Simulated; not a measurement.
Kinetic energies: the exact non-interacting value of the Kohn-Sham orbitals and orbital-free approximations, as 100 (|E| - |E exact|)/|E exact|, negative where the magnitude is too small. Species: Tl2+ [Xe] 4f14 5d10 6s1; Rn [Rn]. Calculated with a radial shooting solver on a logarithmic mesh with Libxc functionals: non-relativistic Kohn-Sham, PBE, spin-polarised, spherical densities, point nucleus. Every spin shell is full or empty, so the densities are truly spherical. Functionals are evaluated on that one density, not self-consistently.

exact (hartree): Tl2+ 18960.3; Rn 21865.8
Thomas-Fermi: Tl2+ -4.60; Rn -4.49
TF + vW: Tl2+ +30.66; Rn +30.05
TF + vW/9: Tl2+ -0.68; Rn -0.66
TF + vW/5: Tl2+ +2.45; Rn +2.41
LC94: Tl2+ +0.02; Rn +0.04
Perdew 92: Tl2+ -0.67; Rn -0.65
Thakkar: Tl2+ -0.78; Rn -0.78
Pearson: Tl2+ -0.83; Rn -0.80
LKT: Tl2+ +15.84; Rn +15.49
DePristo-Kress: Tl2+ -0.20; Rn -0.18

Cost: two timed runs behind this took 0.43 s of wall time each, on one thread (processor not recorded).
